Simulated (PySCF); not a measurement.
# Basis-set dependence of population analyses: `C#[C][GeH2][PH][GeH3]`

C2H7Ge2P.
Geometry (PBE0-D3(BJ)/def2-SVP, Å), atoms numbered from 1 in this order:
```xyz
12
C2H7Ge2P angstrom
C      2.0463    1.7697   -0.8724
C      1.7828    0.6073   -0.6272
Ge     1.2779   -1.1763   -0.1942
P     -0.5374   -1.2359    1.2559
Ge    -1.7631    0.4821    0.2678
H      2.2822    2.7974   -1.0855
H      0.8924   -1.8986   -1.4937
H      2.4715   -1.8773    0.4737
H      0.0852   -0.3912    2.2259
H     -3.1154    0.5581    1.0005
H     -1.0543    1.8427    0.3448
H     -2.0077    0.1005   -1.2024
```

PBE0 throughout (PySCF), one geometry, spherical d and f functions. One conformer (not necessarily the lowest) at the PBE0-D3(BJ)/def2-SVP geometry, without solvent, vibrations or thermal averaging. The calculation is non-relativistic, for germanium too. Atoms taken as equivalent share a column and are averaged. The first 7 of 9 kinds of atom are listed.

Mulliken charges (e):

```tsv
basis	functions	C1	C2	Ge3	P4	Ge5	H6	H7/H8
STO-3G	62	-0.152	-0.211	+0.323	+0.138	+0.202	+0.111	-0.065
pcSseg-0	95	-0.380	-0.350	+0.530	-0.439	+0.159	+0.286	+0.025
6-31G	99	-0.327	-0.168	+0.390	-0.191	+0.251	+0.264	-0.033
6-31G*	124	-0.186	-0.018	-0.127	-0.063	-0.128	+0.237	+0.054
cc-pVDZ	135	-0.126	-0.042	+0.242	-0.195	+0.148	+0.022	-0.020
def2-SVP	145	-0.216	-0.013	+0.302	-0.189	+0.201	+0.050	-0.031
aug-cc-pVDZ	208	+1.273	-0.829	-0.223	-0.936	-0.496	-0.457	+0.235
def2-TZVP	237	-0.346	+0.025	+0.166	-0.308	+0.041	+0.180	+0.033
cc-pVTZ	278	-0.098	-0.246	+0.363	-0.178	+0.239	+0.158	-0.061
```

IAO charges (e):

```json
{"basis": "STO-3G", "functions": "62", "C1": "-0.164", "C2": "-0.326", "Ge3": "+0.600", "P4": "-0.093", "Ge5": "+0.458", "H6": "+0.154", "H7/H8": "-0.111"}
{"basis": "pcSseg-0", "functions": "95", "C1": "-0.170", "C2": "-0.297", "Ge3": "+0.425", "P4": "-0.219", "Ge5": "+0.221", "H6": "+0.196", "H7/H8": "-0.040"}
{"basis": "6-31G", "functions": "99", "C1": "-0.184", "C2": "-0.297", "Ge3": "+0.449", "P4": "-0.197", "Ge5": "+0.262", "H6": "+0.205", "H7/H8": "-0.049"}
{"basis": "6-31G*", "functions": "124", "C1": "-0.183", "C2": "-0.300", "Ge3": "+0.461", "P4": "-0.156", "Ge5": "+0.271", "H6": "+0.199", "H7/H8": "-0.057"}
{"basis": "cc-pVDZ", "functions": "135", "C1": "-0.193", "C2": "-0.299", "Ge3": "+0.485", "P4": "-0.170", "Ge5": "+0.301", "H6": "+0.202", "H7/H8": "-0.065"}
{"basis": "def2-SVP", "functions": "145", "C1": "-0.185", "C2": "-0.296", "Ge3": "+0.487", "P4": "-0.169", "Ge5": "+0.310", "H6": "+0.196", "H7/H8": "-0.068"}
{"basis": "aug-cc-pVDZ", "functions": "208", "C1": "-0.203", "C2": "-0.298", "Ge3": "+0.489", "P4": "-0.175", "Ge5": "+0.303", "H6": "+0.206", "H7/H8": "-0.064"}
{"basis": "def2-TZVP", "functions": "237", "C1": "-0.200", "C2": "-0.304", "Ge3": "+0.501", "P4": "-0.168", "Ge5": "+0.314", "H6": "+0.206", "H7/H8": "-0.069"}
{"basis": "cc-pVTZ", "functions": "278", "C1": "-0.200", "C2": "-0.304", "Ge3": "+0.501", "P4": "-0.175", "Ge5": "+0.314", "H6": "+0.207", "H7/H8": "-0.069"}
```

Hirshfeld charges (e):

| basis | functions | C1 | C2 | Ge3 | P4 | Ge5 | H6 | H7/H8 |
| --- | --- | --- | --- | --- | --- | --- | --- | --- |
| STO-3G | 62 | -0.110 | -0.160 | +0.274 | +0.067 | +0.191 | +0.072 | -0.055 |
| pcSseg-0 | 95 | -0.086 | -0.176 | +0.315 | -0.077 | +0.253 | +0.101 | -0.058 |
| 6-31G | 99 | -0.081 | -0.168 | +0.296 | -0.085 | +0.236 | +0.106 | -0.056 |
| 6-31G* | 124 | -0.085 | -0.153 | +0.261 | -0.071 | +0.202 | +0.105 | -0.048 |
| cc-pVDZ | 135 | -0.090 | -0.160 | +0.293 | -0.056 | +0.234 | +0.100 | -0.058 |
| def2-SVP | 145 | -0.088 | -0.158 | +0.288 | -0.048 | +0.231 | +0.099 | -0.059 |
| aug-cc-pVDZ | 208 | -0.092 | -0.166 | +0.300 | -0.062 | +0.238 | +0.099 | -0.057 |
| def2-TZVP | 237 | -0.093 | -0.164 | +0.297 | -0.063 | +0.237 | +0.100 | -0.056 |
| cc-pVTZ | 278 | -0.089 | -0.163 | +0.299 | -0.063 | +0.239 | +0.100 | -0.059 |

ESP-fitted charges (e):

```tsv
basis	functions	C1	C2	Ge3	P4	Ge5	H6	H7/H8
STO-3G	62	-0.271	-0.111	+0.276	-0.185	+0.223	+0.194	-0.034
pcSseg-0	95	-0.245	-0.261	+0.457	-0.502	+0.363	+0.274	-0.044
6-31G	99	-0.257	-0.218	+0.390	-0.464	+0.367	+0.270	-0.033
6-31G*	124	-0.301	-0.151	+0.234	-0.311	+0.179	+0.283	-0.001
cc-pVDZ	135	-0.300	-0.176	+0.318	-0.304	+0.261	+0.280	-0.028
def2-SVP	145	-0.295	-0.176	+0.330	-0.322	+0.281	+0.277	-0.031
aug-cc-pVDZ	208	-0.352	-0.137	+0.314	-0.293	+0.282	+0.298	-0.030
def2-TZVP	237	-0.353	-0.139	+0.312	-0.287	+0.275	+0.301	-0.030
cc-pVTZ	278	-0.348	-0.139	+0.308	-0.286	+0.271	+0.298	-0.029
```

Some averages cover members that differ in this geometry, most widely: H7/H8, Mulliken in aug-cc-pVDZ +0.221 to +0.248 e.

Problem. Which scheme is steadiest as the basis changes?

Solution. Largest range over the bases for any column: Hirshfeld 0.15 e, IAO 0.24 e, ESP-fitted 0.32 e, Mulliken 1.65 e. Hirshfeld charges move least and Mulliken charges most, counted in e. Without the minimal STO-3G basis the ranges are Hirshfeld 0.05, IAO 0.09, ESP-fitted 0.22, Mulliken 1.65 e.

Problem. How much do the charges still move between the two largest bases, def2-TZVP and cc-pVTZ?

Solution. At most, over all atoms: Mulliken 0.270 e, IAO 0.007 e, Hirshfeld 0.004 e, ESP-fitted 0.005 e.

Problem. What do the same runs give for the total energy, the frontier levels and the dipole moment?

Solution. 
```tsv
basis	energy (Eh)	HOMO (eV)	LUMO (eV)	μ (D)
STO-3G	-4522.4098	-4.42	4.19	0.49
pcSseg-0	-4569.6040	-7.43	-0.48	1.87
6-31G	-4574.1787	-7.18	-0.38	1.76
6-31G*	-4574.3678	-7.21	-0.25	1.19
cc-pVDZ	-4574.9047	-7.29	-0.26	0.97
def2-SVP	-4574.2778	-7.32	-0.26	1.06
aug-cc-pVDZ	-4574.9122	-7.37	-0.59	0.86
def2-TZVP	-4575.0047	-7.37	-0.46	0.86
cc-pVTZ	-4575.0834	-7.36	-0.44	0.88
```

The dipole is fixed by the density alone, so its range of 1.38 D shows that the density itself changes with the basis, not only its division among atoms.

Run times: 9 timed runs behind this (inputs of 12 atoms) took 6.7 to 63 s of wall time each (median 20 s), on one thread of Arm Neoverse V1. Of these: PBE0/STO-3G NMR shielding, 6.7 s; PBE0/6-31G NMR shielding, 14 s; PBE0/6-31G* NMR shielding, 18 s; PBE0/cc-pVDZ NMR shielding, 20 s; PBE0/aug-cc-pVDZ NMR shielding, 38 s; PBE0/cc-pVTZ NMR shielding, 63 s. The times give a sense of scale, and aren't a controlled comparison. The hosts were shared, so the times are rough.
